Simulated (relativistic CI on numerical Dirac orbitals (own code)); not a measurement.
**U3+: 5d photoemission**

Computed with this model: Dirac-Coulomb-Breit CI, orbitals from a KLI potential per configuration, model QED (radiative potential, 1s self-energy scaled to tabulated hydrogen-like ionisation energies), valence Slater integrals scaled by 0.8, multiplet model of photoemission in the sudden approximation; configurations [Rn] 5f3 → [Xe] 4f14 5d9 5f3 6s2 6p6; 300 K; Lorentzian 0.8 eV and Gaussian 0.6 eV FWHM. Energies are those of the free ion, without screening or charge transfer. The energies are binding energies and can lie tens of eV above those of solids. S is read from ⟨S²⟩ = S(S + 1).

free ion: ground-state S = 1.40, centroid 131.02 eV. Peaks (eV, height): 125.5 (72), 126.7 (100), 131.4 (19), 134.2 (46), 136.7 (8), 141.2 (14), 148.6 (13), 150.3 (8).

Strongest unbroadened transitions for free ion:

| Energy (eV) | Relative strength |
| --- | --- |
| 125.20 | 45.2 |
| 125.25 | 53.3 |
| 125.46 | 42.6 |
| 125.51 | 22.0 |
| 126.28 | 47.5 |
| 126.51 | 62.3 |
| 126.74 | 88.0 |
| 126.90 | 48.5 |
| 127.21 | 19.7 |
| 132.05 | 16.9 |
| 133.65 | 22.0 |
| 134.23 | 100.0 |
| 140.91 | 14.7 |
| 141.28 | 20.2 |
| 144.98 | 13.7 |
| 148.30 | 18.7 |
| 148.82 | 20.6 |
| 150.35 | 17.4 |
